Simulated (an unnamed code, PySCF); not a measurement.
System: SeCl, charge 1, multiplicity 1. 
Structure (B3LYP-D3(BJ)/def2-TZVP (unnamed code) minimum search):
```
Se
Cl 1 2.0423
```
Charge +1, spin multiplicity 1. This closed-shell singlet is an excited state: SeCl+ is valence-isoelectronic with O2 and has a triplet ground state. The values below are for ionisation from the singlet.

Property: vertical ionisation energy (to the doublet state of charge +2; each state is the SCF solution reached for its spin; the UHF <S^2> is 1.50 for the doublet (pure: 0.75); for the doublet T1 is 0.094; for the singlet the Hartree-Fock reference is unstable and T1 is 0.028), in eV. Cores are frozen in MP2, double hybrids, RPA and coupled cluster. Open shells: UHF or UKS. Spin-orbit coupling is left out. Frozen are the shells of the preceding noble gas and the d and f shells that filled before the atom's block. No relativistic terms. CBS(X,Y): correlation extrapolated as X^-3; Hartree-Fock from the larger set.

```csv
level,program,vertical ionisation energy (eV)
HF/def2-SVPD,unnamed code,15.99
B3LYP/def2-TZVPD,unnamed code,16.99
M06-2X/def2-TZVPD,PySCF,…
B2PLYP/def2-TZVPD,unnamed code,17.01
MP2/def2-TZVPPD,unnamed code,17.52
"RI-MP2/CBS(def2-TZVPPD,def2-QZVPPD)",unnamed code,…
SCS-MP2/def2-SVPD,unnamed code,17.36
CCSD(T)/def2-SVPD,unnamed code,16.78
CCSD(T)/def2-TZVPPD,unnamed code,…
"CCSD(T)/CBS(def2-TZVPPD,def2-QZVPPD)",unnamed code,17.18
```

Some entries are withheld; supply them.


- M06-2X/def2-TZVPD, vertical ionisation energy (eV): 17.07
- RI-MP2/CBS(def2-TZVPPD,def2-QZVPPD), vertical ionisation energy (eV): 17.77
- CCSD(T)/def2-TZVPPD, vertical ionisation energy (eV): 16.97
